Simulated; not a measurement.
`FC1=C([SiH3])N1` + `CN[SiH3]` → `CN([SiH3])[SiH3]` + `FC1=CN1` at 298.15 K and 1 bar (ligand exchange at the Si–C bond).

Computed with an electronic-structure code on PBE0-D4/def2-TZVP structures; ΔE is electronic, products minus reactants. CBS: MP2 limit from def2 TZ/QZ plus the TZ coupled-cluster correction, frozen cores.

```csv
species,CCSD(T)/CBS energy (Eh),H − E (kJ/mol),S (J/(mol·K))
`FC1=C([SiH3])N1`,-521.93755,158.1,331.9
`CN[SiH3]`,-386.04948,224.3,300.3
`CN([SiH3])[SiH3]`,-676.35037,270.4,355.3
`FC1=CN1`,-231.64140,110.0,271.3
```

H − E and S are ideal-gas, rigid-rotor, harmonic terms from PBE0-D4/def2-TZVP, for one conformer and one mirror image of each species. 1 Eh = 2625.50 kJ/mol, R = 8.31446 J/(mol·K).

Task: By hand: ΔE, ΔH, ΔS and ΔG.

Result: ΔE = (-676.35037) + (-231.64140) − (-521.93755) − (-386.04948) = -0.00474 Eh = -12.4 kJ/mol. Δ(H − E) = 270.4 + 110.0 − 158.1 − 224.3 = -2.0, so ΔH = -14.4 kJ/mol. ΔS = 355.3 + 271.3 − 331.9 − 300.3 = -5.6 J/(mol·K). ΔG = -14.4 − 298.15 × (-5.6)/1000 = -12.7 kJ/mol.

Task: By hand: the equilibrium constant, and the temperature at which ΔG would vanish if ΔH and ΔS stayed fixed.

Result: log₁₀ K = −ΔG/(RT ln 10) = 2.2. ΔG = 0 at ΔH/ΔS = 2571 K, far beyond where these terms or the molecules hold.

The number of gas molecules stays the same, so ΔS is small and ΔH decides. A doubt of 5 kJ/mol in ΔE shifts log₁₀ K by 0.9 here. Other conformers and mirror images would add mixing entropy, several J/(mol·K) or more a flexible species. These are equilibria of isolated gas molecules and say nothing of rates. Largest T1 diagnostic: 0.014 (customary marks: 0.02 for closed shells, 0.045 for open ones).

Wall times of runs on species here (6 to 13 atoms): PBE0-D4/def2-TZVP relaxation (4 runs), 17 to 69 s each; PBE0-D4/def2-TZVP vibrational analysis (4 runs), 35 s to 3 min each. They ran on 2 to 4 threads of various Arm Neoverse and Intel Xeon processors (where recorded). Some hosts were shared with other jobs. The program was a development build.
